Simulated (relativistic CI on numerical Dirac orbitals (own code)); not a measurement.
# Forbidden transitions in Db4+

These numbers are calculated, not measured: Dirac-Coulomb-Breit CI, orbitals from a KLI potential per configuration, QED by a radiative potential, valence Slater integrals scaled by 0.85, P86 correlation energy added to each configuration (own radial code, finite nucleus).

CI space (outside the closed core [Xe] 4f14 5d10 6s2): 5f¹⁴6p⁶6d, 5f¹⁴6p⁶7s, 5f¹⁴6p⁶7p, 5f¹⁴6p⁶6f, 5f¹⁴6p⁶6g, 5f¹⁴6p⁶7d, 5f¹⁴6p⁶8s, 5f¹⁴6p⁶8p, 5f¹⁴6p⁵6d², 5f¹³6p⁶6d², 5f¹³6p⁶6d7s, 5f¹⁴6p⁶9s, 5f¹⁴6p⁶8d, 5f¹⁴6p⁶7f, 5f¹⁴6p⁶9p, 5f¹³6p⁶6d7p, 5f¹⁴6p⁵6d6f, 5f¹⁴6p⁵6d7s, 5f¹³6p⁶6d8s, 5f¹³6p⁶6d7d, 5f¹⁴6p⁵6d6g, 5f¹³6p⁶6d6f, 5f¹³6p⁶6d8p. Double excitations out of closed p, d and f shells are left out; levels of such configurations are missing from the list, as are those of other unlisted configurations, and high levels can miss mixing partners.

| λ vac (Å) | Lower | Upper | Type | A (s⁻¹) | E lower (cm⁻¹) | E upper (cm⁻¹) |
| --- | --- | --- | --- | --- | --- | --- |
| 3794.3 | 5f¹³6p⁶6d² ²I°11/2 [12] | 5f¹³6p⁶6d7s ²H°9/2 [47] | M1 | 3.23e+01 | 185157.9 | 211513.4 |
| 3978.4 | 5f¹³6p⁶6d² ²I°11/2 [12] | 5f¹³6p⁶6d² ⁴I°9/2 [45] | M1 | 1.67e+02 | 185157.9 | 210293.5 |
| 4089.1 | 5f¹³6p⁶6d² ⁴H°9/2 [13] | 5f¹³6p⁶6d² ⁴I°9/2 [45] | M1 | 1.45e+01 | 185838.4 | 210293.5 |
| 4143.7 | 5f¹³6p⁶6d² ⁴D°7/2 [19] | 5f¹³6p⁶6d² ²G°9/2 [62] | M1 | 9.86e+00 | 193965.3 | 218098.4 |
| 4674.2 | 5f¹³6p⁶6d² ²I°11/2 [12] | 5f¹³6p⁶6d² ⁴F°9/2 [41] | M1 | 6.72e+00 | 185157.9 | 206551.7 |
| 4676.4 | 5f¹³6p⁶6d² ²I°11/2 [12] | 5f¹³6p⁶6d² ²H°11/2 [40] | M1 | 4.91e+00 | 185157.9 | 206541.8 |
| 4816.8 | 5f¹³6p⁶6d² ⁴I°13/2 [20] | 5f¹³6p⁶6d² ²H°11/2 [57] | M1 | 1.70e+01 | 194613.4 | 215374.0 |
| 4992.8 | 5f¹³6p⁶6d² ⁴H°11/2 [22] | 5f¹³6p⁶6d² ²I°13/2 [58] | M1 | 1.90e+01 | 196176.7 | 216205.5 |
| 5885.6 | 5f¹³6p⁶6d² ⁴I°15/2 [25] | 5f¹³6p⁶6d² ²I°13/2 [58] | M1 | 9.55e+00 | 199214.9 | 216205.5 |
| 6123.6 | 5f¹³6p⁶6d² ²H°9/2 [24] | 5f¹³6p⁶6d² ²H°11/2 [57] | M1 | 8.41e+00 | 199043.8 | 215374.0 |
| 6579.2 | 5f¹³6p⁶6d² ²H°11/2 [28] | 5f¹³6p⁶6d² ²H°11/2 [57] | M1 | 9.70e+00 | 200174.6 | 215374.0 |
| 6659.2 | 5f¹³6p⁶6d² ²I°11/2 [12] | 5f¹³6p⁶6d² ²H°11/2 [28] | M1 | 1.14e+01 | 185157.9 | 200174.6 |
| 6878.1 | 5f¹³6p⁶6d² ⁴I°13/2 [20] | 5f¹³6p⁶6d² ²K°15/2 [43] | M1 | 2.87e+01 | 194613.4 | 209152.2 |
| 7201.5 | 5f¹³6p⁶6d² ²I°11/2 [12] | 5f¹³6p⁶6d² ²H°9/2 [24] | M1 | 9.87e+00 | 185157.9 | 199043.8 |
| 7572.6 | 5f¹³6p⁶6d² ⁴H°9/2 [13] | 5f¹³6p⁶6d² ²H°9/2 [24] | M1 | 1.82e+01 | 185838.4 | 199043.8 |
| 9049.6 | 5f¹⁴6p⁶6d ²D3/2 [1] | 5f¹⁴6p⁶6d ²D5/2 [2] | M1 | 1.45e+01 | 0.0 | 11050.2 |
| 9672.8 | 5f¹³6p⁶6d² ⁴H°9/2 [13] | 5f¹³6p⁶6d² ⁴H°11/2 [22] | M1 | 1.95e+01 | 185838.4 | 196176.7 |
| 9848.4 | 5f¹³6p⁶6d² ⁴F°7/2 [8] | 5f¹³6p⁶6d² ⁴F°9/2 [16] | M1 | 1.22e+01 | 181386.7 | 191540.6 |
| 10063.1 | 5f¹³6p⁶6d² ⁴I°15/2 [25] | 5f¹³6p⁶6d² ²K°15/2 [43] | M1 | 7.39e+00 | 199214.9 | 209152.2 |
| 10575.9 | 5f¹³6p⁶6d² ²I°11/2 [12] | 5f¹³6p⁶6d² ⁴I°13/2 [20] | M1 | 1.92e+01 | 185157.9 | 194613.4 |

Terms are leading LS components. Brackets give the number of a level in order of energy, since labels repeat. The list gives strong lines, with weight on those to low levels, among the lowest 281 of 1106 levels, so that lines to higher ones, which can be the strongest, are missing. Levels whose partners in the same complex of configurations lie outside the list can be far off, and so can their lines. Rates are taken at the computed energies, electric ones in the length gauge.

At this charge configurations can still be misplaced by up to about 7 % of their energy. Levels and lines within the n = 5 or 6 shells can be off by up to 10 % or somewhat more, and those that change n by about 2 %, since core polarisation is missing. Levels that differ in their count of f electrons can be misplaced by several ten thousand cm⁻¹, since the correlation energy of f electrons is missing or only estimated; rates across such gaps can be off by orders of magnitude.

LS names give the leading component of a level, which can be under half, so a name can repeat, a term be missing and a line seem to break the LS rules.

The calculation behind this took 2.9 s of wall time on one thread of Intel Xeon 6975P-C (Granite Rapids). The host was shared with other jobs, which can slow a run.
